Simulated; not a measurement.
Results of a calculation; reference values are marked as such.
Question: The mean radii <r> (bohr) of the occupied orbitals of an atom or ion are listed with their occupations. Level of theory: Dirac Kohn-Sham, PBE, spin-unpolarised, spherical densities, point nucleus (a radial shooting solver on a logarithmic mesh with Libxc functionals).

orbital  occ.      <r>
1s1/2       2  0.01364
2s1/2       2  0.05649
2p1/2       2  0.04576
2p3/2       4  0.05599
3s1/2       2   0.1471
3p1/2       2   0.1382
3p3/2       4   0.1566
3d3/2       4   0.1351
3d5/2       6   0.1405
4s1/2       2   0.3199
4p1/2       2   0.3183
4p3/2       4   0.3548
4d3/2       4   0.3517
4d5/2       6   0.3626
4f5/2       6   0.3521
4f7/2       8   0.3575
5s1/2       2   0.6677
5p1/2       2   0.6951
5p3/2       4   0.7742
5d3/2       4   0.8685
5d5/2       6   0.8967
6s1/2       2    1.476
6p1/2       2    1.654
6p3/2       4    1.897
7s1/2       2    4.087
5f5/2       3    1.490
6d3/2       1    3.194

Name the element and its charge. Open shells, if any, fill j = l - 1/2 first.

Answer: Z = 92, uranium, charge 0: U in [Rn] 5f3 6d1 7s2. The 1s radius gives Z: for a bare nucleus <r> = (2 gamma + 1)/(2Z) with gamma = sqrt(1 - (Z/c)^2), 0.01349 bohr for Z = 92, and screening makes it slightly larger (0.01364 here). The occupations add up to 92, and the charge is Z minus that.

Time and hardware: the run behind this took 0.34 s of wall time on one thread (processor not recorded).
